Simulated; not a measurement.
Consider the ligand exchange at a B–Br bond: `O=CBBr` + `O[SiH3]` → `O=CBO[SiH3]` + HBr.

Gas-phase electronic energies from the program, PBE0-D4/def2-TZVP geometries. CCSD(T)/CBS adds triple-zeta CCSD(T) − MP2 to the extrapolated MP2 energy (def2 sets, frozen cores). Functionals use def2-TZVPP. For Br outer-core shells are correlated without core-valence functions, which leaves a few kJ/mol of doubt a bond. Scalar relativity is left out up to krypton. One conformer a species, not always the lowest.

`O=CBBr`:

```xyz
6

O    -1.643    0.049   -0.670
C    -0.771   -0.375    0.054
B     0.572    0.450    0.116
Br    2.115   -0.340   -0.642
H    -0.910   -1.339    0.595
H     0.637    1.555    0.547
```

`O[SiH3]`:

Z-matrix (Å, degrees):
```
Si
O 1 1.648
H 1 1.489 2 111.7
H 1 1.489 2 111.7 3 120.9
H 1 1.481 2 105.9 3 -119.6
H 2 0.957 1 117.9 3 -60.5
```

`O=CBO[SiH3]`:

Cartesian coordinates in Å:
```
O -0.655 -1.559 0.310
C 0.355 -1.368 0.954
B 1.117 0.046 0.795
O 0.573 0.922 -0.048
Si -0.784 0.909 -1.035
H 0.720 -2.171 1.630
H 2.121 0.319 1.391
H -2.023 0.796 -0.234
H -0.673 -0.136 -2.077
H -0.750 2.243 -1.685
```

HBr:

```xyz
2

Br   -0.007    0.676    0.216
H     0.007   -0.676   -0.216
```

(1) Is it downhill or uphill in electronic energy at CCSD(T)/CBS, and by how much? (Estimate.)

(2) What do these levels give: BLYP-D4, r2SCAN-D4, CAM-B3LYP-D4, PBE-QIDH, HF/def2-QZVPP, MP2/def2-QZVPP? (Best estimate.)

Largest T1 diagnostic among the species: 0.015.

Answers

(1) Computed: Downhill: ΔE = -61.2 kJ/mol.

(2) The program gave: BLYP-D4 -64.3, r2SCAN-D4 -59.0, CAM-B3LYP-D4 -72.7, PBE-QIDH -58.5, HF/def2-QZVPP -66.7, MP2/def2-QZVPP -57.6 kJ/mol.

Leaving LDA and LC-ωPBE aside and taking each functional with its dispersion term where it has one, the values, not all of them listed here, spread over 18.1 kJ/mol, from CAM-B3LYP-D4 to revPBE-D4. LDA lies −15.9 kJ/mol from PBE without D4. From BLYP to BHLYP (50 % exact exchange), in def2-TZVPP and without D4, ΔE moves by −9.2 kJ/mol. At CCSD(T), def2-SVP lies −27.3 kJ/mol from the extrapolated value and def2-TZVPP −2.6 kJ/mol.

Wall times of runs on species here (2 to 10 atoms): revPBE-D4/def2-TZVPP single point (4 runs), 0.59 to 5.5 s each; PBE0-D4/def2-TZVPP single point (4 runs), 0.5 to 8.5 s each; CCSD(T)/def2-SVP single point (4 runs), 0.4 to 15 s each; r2SCAN-D4/def2-TZVPP single point (4 runs), 1.1 to 12 s each; PBE0-D4/def2-TZVP relaxation (4 runs), 2.5 s to 2.3 min each; PBE0-D4/def2-TZVP vibrational analysis (4 runs), 3.5 s to 4.5 min each. They ran on 2 to 4 threads of AMD EPYC 7571 or AMD EPYC 7R13 (where recorded). Some hosts were shared, and the program was a development build.
